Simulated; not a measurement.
PBE against B3LYP (VWN5) for H5O7Si2, multiplicity 2. Each level is taken at its own relaxed geometries (where no basis is named, def2-SVP; DFT functionals carry a dispersion term only where D3 is named).

The structure compared is the lowest at B3LYP (VWN5) among those that both levels reach and that pass the checks made (modes over 15 cm⁻¹, clear bonding, no singlet with degenerate open orbitals and, where defined, T1 under 0.022 for singlets or 0.03 for open shells and <S²> within 0.1 of the pure value). Its geometry at B3LYP (VWN5):

```xyz
14

O     -0.4796     0.3346     2.1972
Si     0.8806    -0.2402     1.3877
O      0.8374    -1.8543     1.0857
O      2.2482     0.1270     2.2069
O      0.6822     0.6368    -0.0091
Si    -0.5945     0.5064    -1.0651
O     -1.9284     1.2390    -0.4344
O     -0.2879     1.1533    -2.5399
O     -0.7512    -1.1445    -1.2343
H      0.2706    -2.0695     0.3229
H      2.9994    -0.4659     2.0838
H     -2.0256     1.1462     0.5255
H     -0.4603     2.0968    -2.6456
H     -1.3914    -1.4659    -1.8812
```
Charge 0, spin multiplicity 2.

| quantity | PBE | B3LYP (VWN5) | PBE − B3LYP (VWN5) |
|---|---|---|---|
| [O][Si](O)(O)O[Si](O)(O)O (C1) above [O][Si](O)(O)O[Si](O)(O)O (C1) [sorted bond angles differing by up to 10°; O–Si–O–Si torsions 9/29/85/115/128/152° against 46/56/63/75/163/180°] (kcal/mol) | 2.1 | 1.3 | +0.7 |
| mean O–H bond (Å) | 0.978 | 0.968 | +0.011 |
| mean O–Si bond (Å) | 1.668 | 1.655 | +0.013 |
| highest mode (cm⁻¹) | 3769 | 3877 | -108 |
| harmonic zero-point energy (kcal/mol) | 49.61 | 50.95 | -1.34 |

Energy differences are electronic, without zero-point terms. The ab initio and DFT runs are unrestricted. B3LYP (VWN5) started from a stationary point reached with GFN2-xTB; PBE started from a stationary point reached with GFN2-xTB. Only some starts were tried; other isomers or loose complexes may lie lower. Modes are matched by rank, not by symmetry. 

B3LYP (VWN5) is itself an approximate functional, so these are differences between two approximations. Differences are taken before rounding.
Like structures have the same bonds, angles within 12° and torsions within 30°; open shells and d-metal species must also agree within 0.045 Å and 12 % in the top mode, and such a diatomic may not be both longer by over 0.015 Å and stiffer by over 3 % at one level, to screen out the grossest mismatches of electronic state.
Bonds are judged by distance (1.2 times the sum of covalent radii, 1.32 for bridging hydrogen, 1.5 where pieces are held stiffly; atoms across a flat four-ring of two O, N, S or halogen bridges, and doubly bridged s-block atoms, are not joined).
